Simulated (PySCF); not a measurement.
Compound: C₃H₉ClOSi₃.
SMILES with atom numbers: `[CH2:1]=[C:2]1[SiH2:3][O:4][SiH2:5][Si@:6]1([CH3:7])[Cl:8]`

Cartesian coordinates in Å at the GFN2-xTB level; atoms count from 1:
```
atom  x, y, z in Å
C1     0.663    2.241    0.468
C2    -0.055    1.127    0.374
Si3   -1.822    1.058   -0.312
O4    -2.233   -0.512   -0.114
Si5   -1.396   -1.768    0.530
Si6    0.564   -0.601    0.931
C7     2.104   -1.087   -0.090
Cl8    1.177   -0.481    2.884
H9     1.664    2.253    0.875
H10    0.284    3.200    0.146
H11   -2.777    1.836    0.471
H12   -1.874    1.311   -1.749
H13   -1.358   -2.773   -0.534
H14   -2.218   -2.231    1.647
H15    1.872   -1.169   -1.147
H16    2.895   -0.351    0.021
H17    2.501   -2.044    0.238
```

NICS is the negative of the GIAO shielding at a point without a nucleus: at the ring centre (0) and 1 Å above and below it (1); zz is the component along the ring normal. Level: GIAO PBE0/pcSseg-1 (PySCF, non-relativistic, gas phase) on the GFN2-xTB geometry, one conformer.

Ring bond lengths (Å), with Mayer bond orders in brackets: C2–Si3 1.896 (0.84), Si3–O4 1.635 (0.93), O4–Si5 1.641 (0.89), Si5–Si6 2.316 (0.92), Si6–C2 1.919 (0.80).

**Question.** What do the NICS probes read (ppm)?

**Answer.** 
| ring | type | NICS(0) | NICS(1), two faces | NICS(1)zz, two faces | rms pucker (Å) | centre to ring atoms, mean (Å) |
| --- | --- | --- | --- | --- | --- | --- |
| C2–Si3–O4–Si5–Si6 | 5-membered ring with O and 3 Si; formal bonds all single | -1.7 | -1.2 / -1.8 | 1.1 / -0.1 | 0.02 | 1.59 |

**Question.** What can be read from them?

**Answer.** 
- C2–Si3–O4–Si5–Si6: mean NICS(1)zz 0.5 ppm, near zero. Si3, Si5, Si6 have four or more neighbours; no verdict on aromaticity is drawn.

Run time: the PBE0/pcSseg-1 NMR shielding run behind this (17 atoms in its input) took 52 s of wall time on one thread of Intel Xeon, with a peak memory of 0.95 GiB. The host was shared with other jobs, which can slow a run.
